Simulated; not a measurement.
Values are calculated unless marked as measured or tabulated.
Species: Eu3+. Configuration: [Xe] 4f4 5d2 (not the ground configuration).

Code: a radial shooting solver on a logarithmic mesh with Libxc functionals. Model: scalar-relativistic Kohn-Sham, BP86, spin-polarised, spherical densities, point nucleus; open shells are filled with parallel spins first (spin-orbit coupling, left out, can overturn this in heavy ions).

Energy parts (hartree):
total: -10843.2429
kinetic: 11618.3424
electron-nucleus: -26326.4563
Hartree: 4106.7137
exchange-correlation: -241.8426

Orbitals (lengths in bohr, moments of r in powers of bohr):
orbital,occ.,eigenvalue (hartree),<1/r>,<r^2>,<r>
1s up,1,-1779.618,70.24,0.0006790,0.02231
1s down,1,-1779.618,70.24,0.0006790,0.02231
2s up,1,-293.7523,16.27,0.01068,0.09511
2s down,1,-293.7473,16.27,0.01068,0.09511
2p up,3,-261.8977,15.23,0.008592,0.08390
2p down,3,-261.8939,15.23,0.008592,0.08390
3s up,1,-66.19892,5.961,0.07121,0.2497
3s down,1,-66.13661,5.965,0.07112,0.2495
3p up,3,-56.28770,5.611,0.07137,0.2482
3p down,3,-56.22556,5.615,0.07126,0.2480
3d up,5,-43.02596,5.323,0.06013,0.2261
3d down,5,-42.97653,5.327,0.06000,0.2259
4s up,1,-14.66409,2.523,0.3573,0.5628
4s down,1,-14.51801,2.522,0.3574,0.5629
4p up,3,-11.38032,2.326,0.4014,0.5944
4p down,3,-11.23612,2.325,0.4017,0.5946
4d up,5,-6.80146,2.059,0.4777,0.6426
4d down,5,-6.65941,2.057,0.4790,0.6433
4f up,4,-1.81677,1.596,0.7722,0.7887
4f down,0,-1.68050,1.585,0.7918,0.7969
5s up,1,-3.01139,1.024,1.900,1.302
5s down,1,-2.91484,1.018,1.916,1.308
5p up,3,-2.14539,0.8862,2.474,1.482
5p down,3,-2.05653,0.8804,2.502,1.490
5d up,2,-1.07076,0.6461,4.517,1.989
5d down,0,-0.99597,0.6353,4.702,2.025
6s up,0,-0.89862,0.4353,9.754,2.960
6s down,0,-0.84897,0.4207,10.35,3.048
6p up,0,-0.68300,0.3693,13.57,3.486

The highest occupied level is 5d up at -29.137 eV. The configuration is held as typed, so some empty levels lie below it. Spin moment in Bohr magnetons: 6.

Run time: the calculation behind this took 0.26 s of wall time on one thread (processor not recorded).
